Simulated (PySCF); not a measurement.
## Finite-field polarisability of Te⁻ (tellurium, charge -1)

[Kr] 4d10 5s2 5p5, 2P determinant. Calculation: PySCF 2.14, in aug-cc-pVTZ-DK3; scalar relativity by spin-free X2C-1e. Frozen: [Kr] 4d10. Energy changes in a uniform field (μhartree):

```json
{"axis": "x", "F (au)": "0.0018", "HF": "-102.110", "MP2": "-108.768", "CCSD": "-108.861", "CCSD(T)": "-110.548"}
{"axis": "x", "F (au)": "0.0036", "HF": "-408.588", "MP2": "-435.257", "CCSD": "-435.648", "CCSD(T)": "-442.404"}
{"axis": "y", "F (au)": "0.0016", "HF": "-106.161", "MP2": "-114.200", "CCSD": "-113.856", "CCSD(T)": "-116.452"}
{"axis": "y", "F (au)": "0.0032", "HF": "-424.952", "MP2": "-457.133", "CCSD": "-455.794", "CCSD(T)": "-466.195"}
```

By symmetry the remaining axis equals y.

Problem. Derive α along x at CCSD(T) from the two fields.

Solution. With ΔE = −αF²/2 − γF⁴/24, α = −(16 ΔE(F) − ΔE(2F))/(6F²) = 68.23 bohr³.

Problem. And the mean polarisability at each level?

Solution. The components xx, yy, zz at CCSD(T) are 68.23, 90.95, 90.95, the third axis being equal by symmetry to one of the two computed. Means: HF 76.29, MP2 81.84, CCSD 81.68, CCSD(T) 83.38 bohr³.

The polarisability of an anion needs two sets of diffuse s and p functions; this basis lacks them, so these values show the method and not the converged property.
